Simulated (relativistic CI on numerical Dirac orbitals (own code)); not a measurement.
Sensitivity of the levels of Pa LXXV to α and to the nuclear radius

Method of calculation: Dirac-Coulomb-Breit CI, orbitals from a KLI potential per configuration, derivatives by finite differences, unscaled Slater integrals, QED left out (own radial code, finite nucleus).

CI space (outside the closed core [Ne]): 3s²3p⁵, 3s²3p⁴3d, 3s3p⁶, 3s3p⁵3d, 3s3p⁴3d², 3p⁶3d, 3p⁵3d², 3p⁴3d³. Double excitations out of closed p, d and f shells are left out; levels of such configurations are missing from the list, as are those of other unlisted configurations, and high levels can miss mixing partners.

With x = (α/α₀)² − 1 an excitation energy changes as ω = ω₀ + qx; K = 2q/ω₀ is the relative enhancement. Terms are leading LS components, so labels can repeat. The field-shift factor is F = δν/δ⟨r²⟩ for the transition from the lowest level.

Lowest level 3s²3p⁵ ²P°3/2.

| Level | ω₀ (cm⁻¹) | q (cm⁻¹) | F (GHz/fm²) |
| --- | --- | --- | --- |
| 3s²3p⁴3d ²D3/2 | 2475308 | 244600 | 66 |
| 3s²3p⁴3d ⁴D5/2 | 2548371 | 249500 | 70.7 |
| 3s²3p⁴3d ⁴P1/2 | 2557189 | 254800 | 41.2 |
| 3s²3p⁴3d ²F7/2 | 2568359 | 223500 | 74.2 |
| 3s²3p⁴3d ²D3/2 | 2798133 | 256600 | 78.9 |
| 3s²3p⁴3d ²F7/2 | 4147737 | 1.952e+06 | 181 |
| 3s²3p⁴3d ⁴F9/2 | 4167558 | 1.941e+06 | 194 |
| 3s²3p⁴3d ²P1/2 | 4264262 | 1.989e+06 | 79.4 |
| 3s²3p⁴3d ²D5/2 | 4484120 | 1.976e+06 | 184 |
| 3s²3p⁴3d ²P3/2 | 4564198 | 1.987e+06 | 187 |
| 3s²3p⁴3d ²D5/2 | 4613027 | 1.989e+06 | 165 |
| 3s²3p⁵ ²P°1/2 | 7782982 | 1.08e+07 | -4720 |
| 3s3p⁶ ²S1/2 | 9954143 | 1.138e+07 | -28600 |

At this charge energies of transitions that change n are usually good to better than 1 %, and those within a shell (Δn = 0) to a few per cent.

Which transition from the lowest level has the largest |K|?

3s²3p⁵ ²P°1/2 at 7782982 cm⁻¹, K = 2.77.
